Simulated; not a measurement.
Reactions of C6H14FGa (`C[CH](C)[Ga]([F])[CH](C)C`).

Computed with an electronic-structure code on PBE0-D4/def2-TZVP structures; ΔE is electronic, products minus reactants. CCSD(T)/CBS adds triple-zeta CCSD(T) − MP2 to the extrapolated MP2 energy (def2 sets, frozen cores). This one scheme is used for every species, atoms too. Functionals use def2-TZVPP. Open shells (•) are unrestricted, without spin–orbit coupling. Spin–orbit coupling would lower the free atoms: a little for C, F; clearly for Ga. Bonds to Ga are less sure, by a few kJ/mol each and by 10 to 20 or more in all where they break to atoms, as the def2 sets lack core-valence functions. Scalar relativity is left out up to krypton. One conformer a species, not always the lowest.

```
                                                                            reaction  B2PLYP (kJ/mol)  ωB97X-V (kJ/mol)  r2SCAN-D4 (kJ/mol)  PBE-D4 (kJ/mol)
        `C[CH](C)[Ga]([F])[CH](C)C` + `CCC` → `C[CH](C)[Ga]([CH](C)C)[CH](C)C` + H–F              162               154                 156              143
`C[CH](C)[Ga]([F])[CH](C)C` + `C=CC(C)Cl` → `C[CH](C)[GaH][CH](C)C` + `C=CC(C)(F)Cl`              185               174                 175              172
                    `C[CH](C)[Ga]([F])[CH](C)C` + H₂ → `C[CH](C)[GaH][CH](C)C` + H–F              102               101                 107               99
    `C[CH](C)[Ga]([F])[CH](C)C` + `BC(C)C` → `C[CH](C)[Ga]([CH](C)C)[CH](C)C` + `BF`                1                 1                   2               -4
                               `C[CH](C)[Ga]([F])[CH](C)C` → 6 C• + F• + Ga• + 14 H•             8390              8489                8500             8614
```

Give the CCSD(T)/CBS values in the same order. (Estimate.)

Computed: 138, 183, 94, -9, 8491 kJ/mol.

Largest T1 diagnostic: 0.013, for Ga•.

Wall times of runs on species here (2 to 31 atoms): PBE-D4/def2-TZVPP single point (10 runs), 0.1 to 8.5 s each on 2 to 11 threads, plus one NVIDIA H100 GPU for 3 of the runs; CCSD(T)/def2-TZVPP single point (10 runs), 0.1 s to 6.8 min each on 2 to 11 threads, plus one NVIDIA H100 GPU for 3 of the runs. They ran on AMD EPYC 7R13 or Arm Neoverse V1 (where recorded). Some hosts and some GPUs were shared with other jobs. The program was a development build.
